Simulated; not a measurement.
Charge is removed step by step from the 7s1/2 level of Db2+, starting from [Rn] 5f14 6d2 7s1. Calculated with a radial shooting solver on a logarithmic mesh with Libxc functionals: Dirac Kohn-Sham, PBE, spin-unpolarised, spherical densities, point nucleus; open shells fill j = l - 1/2 first.

removed (e)  E - E(0) (eV)  eigenvalue (eV)  E minus straight line (eV)
0                    0.000          -20.517                       0.000
0.1                  2.089          -21.273                      -0.348
0.2                  4.255          -22.035                      -0.619
0.3                  6.497          -22.801                      -0.815
0.4                  8.815          -23.573                      -0.933
0.5                 11.211          -24.349                      -0.974
0.6                 13.685          -25.131                      -0.937
0.7                 16.238          -25.918                      -0.822
0.8                 18.869          -26.710                      -0.627
0.9                 21.580          -27.506                      -0.354
1                   24.370          -28.308                       0.000

Removing the whole electron costs 24.370 eV by Delta-SCF, against 20.517 eV from minus the eigenvalue at the starting occupation. Slater's transition state (half an electron removed) gives 24.349 eV. Integrating minus the eigenvalue over the occupation (Janak's theorem) gives 24.370 eV. The mean slope of the eigenvalue, de/dn, is 7.79 eV per electron. Ionisation energy of Db2+ in the NIST Atomic Spectra Database: 23 eV (theoretical).

Beside tabulated values, note that spin-unpolarised runs miss the spin-polarisation part of the exchange energy of open shells.

Run times: 11 timed runs behind this needed 0.2 to 0.26 s of wall time each (median 0.22 s), on one thread (processor not recorded).
